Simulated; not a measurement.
System: sum formula ReOCl3 (charge 0, triplet). The spin state was set by rule; other spins were not relaxed. 
Coordinates optimised at B3LYP-D3(BJ)/def2-TZVP:
```xyz
5

Re     0.2163    -0.0915    -0.1056
O      1.6285    -0.6892    -0.7955
Cl     0.5039     0.9287     1.8914
Cl    -0.8599     1.4544    -1.3561
Cl    -1.3644    -1.6550     0.3051
```
Charge 0, spin multiplicity 3.

Property: atomisation energy (electronic, to ground-state atoms), in kcal/mol. Valence correlation only, unless marked. Open shells are spin-unrestricted. Spin-orbit coupling is left out. The frozen core is the preceding noble-gas configuration, with the filled d and f shells of earlier blocks. Past Kr the def2 sets carry scalar-relativistic core potentials. The coupled-cluster limit lacks core correlation, which all-electron functionals hold. CBS marks a two-point X^-3 extrapolation of the correlation energy; Hartree-Fock from the larger set. The bracket is a focal-point correction in the basis named.

```
level                         program  atomisation energy (kcal/mol)
---------------------  --------------  -----------------------------
SVWN5/def2-TZVPD              unnamed                          504.7
PBE-D3(BJ)/def2-TZVPD  unnamed + dftd3                          437.8
BLYP-D4/def2-TZVPD    unnamed + dftd4                          418.7
r2SCAN-D4/def2-TZVPD  unnamed + dftd4                          415.7
```

**Question.** Estimate the value at RI-MP2/CBS(def2-TZVPP,def2-QZVPP)+[CCSD(T)-MP2]/def2-TZVPP as computed with an electronic-structure code.

**Answer.** 395.9 kcal/mol, so r2SCAN-D4/def2-TZVPD differs from it by 19.8 kcal/mol.
